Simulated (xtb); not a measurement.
C4H10N (SMILES [CH2]C(C)(C)N), doublet, at a GFN2-xTB geometry. Base run: GFN2-xTB in xtb.

The xtb input:
```
$ xtb mol.xyz --gfn 2 --uhf 1 --json

# file mol.xyz
15

C      0.67820005    -0.41699441     1.29444918
C      0.02857092    -0.02960167     0.02237235
C     -0.90329571    -1.12664449    -0.49435635
C      1.05588681     0.34741539    -1.04597549
N     -0.80498467     1.17133937     0.27104294
H      0.13254030    -0.98583015     2.02430752
H      1.56583299     0.09255802     1.62075569
H     -1.63236915    -1.39634447     0.26643342
H     -1.43433206    -0.77216324    -1.37336694
H     -0.33024515    -2.01216935    -0.75474050
H      0.54531946     0.71729722    -1.93074925
H      1.72006284     1.12597566    -0.67746316
H      1.65311761    -0.51991661    -1.31316773
H     -1.51135369     0.97099308     0.97128310
H     -0.22985286     1.93517531     0.61046915
```

Variants of this job, named by their change:

| change | ΔE vs base (kJ/mol) | dipole (D) | G_solv (kcal/mol) | SCF cycles |
|---|---|---|---|---|
| base | 0.00 | 0.87 | - | 10 |
| acc = 1000 | 0.01 | 0.88 | - | 5 |
| gbsa = toluene | -16.82 | 0.83 | -4.05 | 10 |
| etemp = 5000 | -7.50 | 0.76 | - | 10 |
| etemp = 1000 | 0.00 | 0.87 | - | 10 |
| alpb = chcl3 | -18.95 | 0.83 | -4.58 | 10 |
| acc = 30 | 0.00 | 0.87 | - | 7 |
| alpb = hexane | -15.50 | 0.86 | -3.75 | 10 |

ALPB and GBSA are two models with their own fitted parameters for each solvent, which aren't always the measured dielectric constant.
